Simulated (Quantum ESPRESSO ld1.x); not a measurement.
Values are calculated unless marked as measured or tabulated.
Problem. Coherent X-ray form factor from a spherical all-electron density. Level of theory: Dirac Kohn-Sham, revPBE, spin-unpolarised, spherical densities, point nucleus (ld1.x of Quantum ESPRESSO 7.5).

sin(theta)/lambda (1/angstrom)  f0 (electrons)
0.05                                    88.948
0.1                                     86.062
0.15                                    81.992
0.2                                     77.430
0.25                                    72.893
0.3                                     68.661
0.4                                     61.375
0.5                                     55.374
0.6                                     50.240
0.8                                     41.853
1                                       35.455
1.25                                    29.274
1.5                                     24.366
2                                       17.729

The species is in the configuration that NIST lists as its ground one. Which atom or ion scatters so?

Solution. The uranium ion U2+, [Rn] 5f4. Extrapolating in s^2 from the first two rows gives f0(0) = 89.9, near the electron count 90; among species with that count, the fall with angle is slower the higher Z, and the table is that of Z = 92; from so few rows the species is fixed only to a neighbour or two.

Time and hardware: the run behind this took 1.9 s of wall time on one thread (processor not recorded).
